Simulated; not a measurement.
Reactions of C2H4FNOSi, SMILES `N#COC(F)[SiH3]`.

Computed with an electronic-structure code on PBE0-D4/def2-TZVP structures; ΔE is electronic, products minus reactants. CCSD(T)/CBS adds triple-zeta CCSD(T) − MP2 to the extrapolated MP2 energy (def2 sets, frozen cores). This one scheme is used for every species. DFT in def2-TZVPP. B3LYP here is the variant with VWN-RPA as its local correlation; programs differ in this. def2 core potentials past Kr. For Ge, Se, Sn outer-core shells are correlated without core-valence functions, which leaves a few kJ/mol of doubt a bond. Scalar relativity is left out up to krypton. Each species was taken in one conformer, which may not be the lowest.

| reaction | B3LYP-D4 (eV) | r2SCAN-D4 (eV) | B2PLYP (eV) |
| --- | --- | --- | --- |
| `N#COC(F)[SiH3]` → `C[SiH](F)N=C=O` | -5.52 | -5.68 | -5.56 |
| `N#COC(F)[SiH3]` + H₂ → `N#COCF` + SiH₄ | -0.51 | -0.49 | -0.58 |
| `N#COC(F)[SiH3]` + `S[CH2][GeH3]` → `[SiH3]S[CH2][GeH3]` + `N#COCF` | -0.85 | -0.89 | -0.86 |
| `N#COC(F)[SiH3]` + `BO` → `BO[SiH3]` + `N#COCF` | -1.12 | -1.10 | -1.17 |
| `N#COC(F)[SiH3]` → `N#COCF` + `[SiH2]` | 2.12 | 2.36 | 2.10 |
| `N#COC(F)[SiH3]` → `[CH]F` + `N#CO[SiH3]` | 2.37 | 2.61 | 2.31 |
| `N#COC(F)[SiH3]` + `NC=O` → `O=CNC(F)[SiH3]` + `N#CO` | -0.21 | -0.23 | -0.20 |
| `N#COC(F)[SiH3]` + H₂Se → `FC([SiH3])[SeH]` + `N#CO` | -0.24 | -0.26 | -0.23 |
| `N#COC(F)[SiH3]` + `N[SiH2][SnH3]` → `N[SiH]([SiH3])[SnH3]` + `N#COCF` | -0.33 | -0.38 | -0.30 |
| `N#COC(F)[SiH3]` + `C[NH][AlH][F]` → `C[N]([SiH3])[AlH][F]` + `N#COCF` | -0.78 | -0.79 | -0.79 |

Question: Give the CCSD(T)/CBS values in the same order. (Best estimate.)

Answer: the program gave: -5.49, -0.51, -0.88, -1.13, 2.15, 2.32, -0.25, -0.29, -0.33, -0.81 eV.

Largest T1 diagnostic: 0.018, for `[CH]F`.

Wall times of runs on species here (2 to 13 atoms): PBE0-D4/def2-TZVPP single point (21 runs), 0.05 to 4.4 s each on 2 to 4 threads; r2SCAN-D4/def2-TZVPP single point (21 runs), 0.2 to 8 s each on 2 to 4 threads; PBE0-D4/def2-TZVP relaxation (21 runs), 0.15 to 74 s each on 2 to 4 threads; CCSD(T)/def2-TZVPP single point (21 runs), 0.1 s to 8.8 min each on 2 to 4 threads, plus one NVIDIA H100 GPU for one of the runs. They ran on various AMD EPYC, Arm Neoverse and Intel Xeon processors (where recorded). Some hosts and some GPUs were shared, and the program was a development build.
